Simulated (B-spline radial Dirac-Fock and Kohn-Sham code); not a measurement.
Method: independent-particle radiative and Coulomb Auger rates from relativistic LDA hole-state orbitals, with Dirac-Fock energies. Computed with a radial atomic solver. Free neutral atoms.

Q: Order these holes by fluorescence yield, smallest first.
A. Pb M4 (3d3/2)
B. Fl L3 (2p3/2)
C. Zn L2 (2p1/2)
D. Os L2 (2p1/2)
E. Ra M5 (3d5/2)

A: C (0.0111), A (0.0305), E (0.0377), D (0.311), B (0.614).

Q: Order these holes by fluorescence yield, smallest first.
A. Cr L2 (2p1/2)
B. Sm K (1s)
C. Pu M4 (3d3/2)
D. Ho L3 (2p3/2)
E. I L3 (2p3/2)

A: A (0.00328), C (0.0521), E (0.0871), D (0.193), B (0.929).
